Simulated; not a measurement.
Reactions of BClFH3OSi (`FB(Cl)O[SiH3]`).

Computed with an electronic-structure code on PBE0-D4/def2-TZVP structures; ΔE is electronic, products minus reactants. CCSD(T)/CBS is the MP2 limit (def2-TZVPP, def2-QZVPP) plus CCSD(T) − MP2 in def2-TZVPP, frozen cores. This one scheme is used for every species. def2 core potentials past Kr. For In, Se, Sn outer-core shells are correlated without core-valence functions, which leaves a few kJ/mol of doubt a bond. Scalar relativity is left out up to krypton. One conformer a species, not always the lowest.

(1) Order these by ΔE at CCSD(T)/CBS, lowest first. (Best estimate.)
A. `FB(Cl)O[SiH3]` + `C[O][SnH2][OH]` → `[OH][SnH2][O][SiH3]` + `COB(F)Cl`
B. `FB(Cl)O[SiH3]` + `N/C=C(\N)F` → `NB(Cl)O[SiH3]` + `NC=C(F)F`
C. `FB(Cl)O[SiH3]` + `C[SiH](N)Cl` → `N[SiH]([SiH3])Cl` + `COB(F)Cl`
D. `FB(Cl)O[SiH3]` + `O[CH2][Zn][SH]` → `OCB(F)O[SiH3]` + `[SH][Zn][Cl]`
E. `FB(Cl)O[SiH3]` + `[F][SnH3]` → `FB(F)Cl` + `[SiH3][O][SnH3]`
F. `FB(Cl)O[SiH3]` + `[Cl][In]([Cl])[SeH]` → `FB(Cl)[SeH]` + `[SiH3][O][In]([Cl])[Cl]`
G. `FB(Cl)O[SiH3]` + `[F][Zn][CH2]S` → `[SiH3]OB(S)Cl` + `F[CH2][Zn][F]`

Largest T1 diagnostic: 0.016, for `F[CH2][Zn][F]`.

Results:

(1) D (-106.3 kJ/mol), A (-33.4 kJ/mol), E (+11.4 kJ/mol), B (+64.9 kJ/mol), G (+130.3 kJ/mol), F (+147.7 kJ/mol), C (+191.5 kJ/mol).

Wall times of runs on species here: PBE0-D4/def2-TZVP vibrational analysis (17 runs), 17 s to 4 min each. They ran on 2 to 4 threads of various AMD EPYC, Arm Neoverse and Intel Xeon processors (where recorded), plus one NVIDIA H100 GPU for one of the runs. Some shared hosts and GPUs; development build.
